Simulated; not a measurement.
`C[O][SbH][F]` and `C[O][SbH][SiH3]` differ in one atom or group.

PBE0-D4/def2-TZVP geometries, multiplicity 1. Each molecule was computed in one conformer, which needn't be the lowest.

Elements past krypton have def2 core potentials.

| property | `C[O][SbH][F]` |
| --- | --- |
| HOMO–LUMO gap (PBE0/def2-TZVPP) / eV | 6.73 |
| HOMO energy (PBE0/def2-TZVPP) / eV | -7.99 |
| HOMO energy (ωB97M-V/def2-TZVPP) / eV | -10.17 |
| LUMO energy (B3LYP/def2-TZVPP) / eV | -1.51 |
| ideal-gas entropy at 298 K and 1 bar (rigid rotor, harmonic PBE0-D4/def2-TZVP) / J/(mol·K) | 335 |
| HOMO–LUMO gap (B3LYP/def2-TZVPP) / eV | 6.30 |

Q: What does the change do to each property? (Estimate.)

A: The calculation gave: 
```
                                                                                  property  `C[O][SbH][SiH3]`  shift
                                                      HOMO–LUMO gap (PBE0/def2-TZVPP) / eV               5.56  -1.17
                                                        HOMO energy (PBE0/def2-TZVPP) / eV              -6.84   1.15
                                                     HOMO energy (ωB97M-V/def2-TZVPP) / eV              -8.89   1.28
                                                       LUMO energy (B3LYP/def2-TZVPP) / eV              -1.48   0.03
ideal-gas entropy at 298 K and 1 bar (rigid rotor, harmonic PBE0-D4/def2-TZVP) / J/(mol·K)                383     48
                                                     HOMO–LUMO gap (B3LYP/def2-TZVPP) / eV               5.17  -1.13
```

The zero-point energy changes by 57.9 kJ/mol with +9 modes. Modes under 60 cm⁻¹, often nearly free rotors, make the harmonic entropy too high.

B3LYP here is the variant with VWN-RPA as its local correlation; programs differ in this.

Spin–orbit coupling is left out; it splits and shifts lone-pair levels of the heavy atoms by tenths of an eV.

Positive LUMOs are unbound, so they and the gaps depend on the basis.

Wall-clock times of runs on species here (8 to 11 atoms): PBE0-D4/def2-TZVPP single point (2 runs), 2.6 to 3.5 s each; B97M-V/def2-TZVPP single point (2 runs), 7.5 to 12 s each; wB97M-V/def2-TZVPP single point (2 runs), 11 to 13 s each; PBE0-D4/def2-TZVP relaxation (2 runs), 45 to 68 s each; PBE0-D4/def2-TZVP vibrational analysis (2 runs), 1.7 to 2.7 min each. They ran on 2 to 4 threads of Arm Neoverse V1 (where recorded). Some hosts were shared with other jobs. The program was a development build.
